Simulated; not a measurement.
Results of a calculation; reference values are marked as such.
Db, 105 electrons, occupied as [Rn] 5f14 6d3 7s2. Level of theory: non-relativistic Kohn-Sham, TPSS, spin-polarised, spherical densities, point nucleus; open shells are filled with parallel spins first (spin-orbit coupling, left out, can overturn this in heavy ions); meta-GGA in the generalised Kohn-Sham scheme; relativity is left out, which matters for an element this heavy (a radial shooting solver on a logarithmic mesh with Libxc functionals).

Local quantities along the radius. ELF = 1/(1 + alpha^2) is the electron localisation function; alpha = (tau - tau_W)/tau_unif compares the Pauli kinetic energy density with that of the uniform gas (summed over spins); -r V(r) is the screened charge that the Kohn-Sham potential of spin up presents (atomic units); r v_xc is r times the local exchange-correlation potential of spin up (hartree bohr, multiplicative part alone); 4 pi r^2 rho is in e/bohr.

r (bohr)	ELF	alpha	-r V(r)	r v_xc	4 pi r^2 rho
0.000662	0.999	0.02491	104.7	-0.2077	4.023
0.0009117	0.999	0.02673	104.5	-0.2230	7.240
0.001266	0.999	0.02954	104.2	-0.2438	12.95
0.001757	0.999	0.03395	103.9	-0.2711	22.52
0.002419	0.998	0.04098	103.4	-0.3050	37.17
0.003359	0.997	0.05354	102.7	-0.3484	58.85
0.004662	0.994	0.07758	101.8	-0.4004	86.48
0.006421	0.984	0.1273	100.6	-0.4584	114.2
0.008913	0.941	0.2500	98.98	-0.5206	133.8
0.01237	0.755	0.5703	96.82	-0.5642	135.9
0.01704	0.419	1.179	94.04	-0.5387	128.6
0.02365	0.365	1.319	90.48	-0.6168	138.7
0.03284	0.616	0.7901	86.06	-0.8236	177.8
0.04522	0.687	0.6745	80.67	-0.9508	200.2
0.06277	0.448	1.111	73.93	-0.9155	179.7
0.08714	0.476	1.048	66.24	-1.090	185.5
0.12	0.658	0.7210	57.86	-1.316	197.6
0.1666	0.382	1.273	48.40	-1.187	148.9
0.2313	0.587	0.8393	39.01	-1.473	155.0
0.3185	0.656	0.7243	30.24	-1.508	119.6
0.4421	0.248	1.742	22.06	-1.214	58.23
0.6137	0.698	0.6575	15.19	-1.629	63.45
0.8452	0.512	0.9759	9.585	-1.407	37.83
1.173	0.404	1.215	5.874	-1.293	17.91
1.629	0.586	0.8397	3.592	-1.247	9.164
2.243	0.331	1.423	2.183	-1.021	3.370
3.114	0.264	1.668	1.371	-0.8702	1.373
4.322	0.594	0.8264	0.9418	-0.7911	0.6574
5.952	0.711	0.6379	0.5393	-0.5123	0.1820
8.263	0.610	0.7994	0.3650	-0.3629	0.02188
11.47	0.253	1.716	0.1353	-0.1352	0.0008766

On this mesh the ELF has minima near r = 0.020, 0.074, 0.17, 0.44, 1.00, 2.7 bohr, which separate the shells, and maxima near 0.039 (0.69), 0.12 (0.66), 0.27 (0.71), 0.61 (0.70), 1.6 (0.59), 6.0 (0.71).

Self-consistent cycle (total energy in hartree, residual of the potential): 1: -35128.60112, 7e+00; 2: -35129.36765, 5e+00; 3: -35129.71798, 3e-01; 4: -35129.73693, 6e-02; 5: -35129.73715, 2e-02; 6: -35129.73721, 9e-03; 7: -35129.73723, 3e-03; 8: -35129.73723, 2e-04; 9: -35129.73723, 9e-05; 10: -35129.73723, 5e-05; 11: -35129.73723, 1e-05; 12: -35129.73723, 2e-07.

Cost: the calculation behind this took 0.42 s of wall time on one thread (processor not recorded).
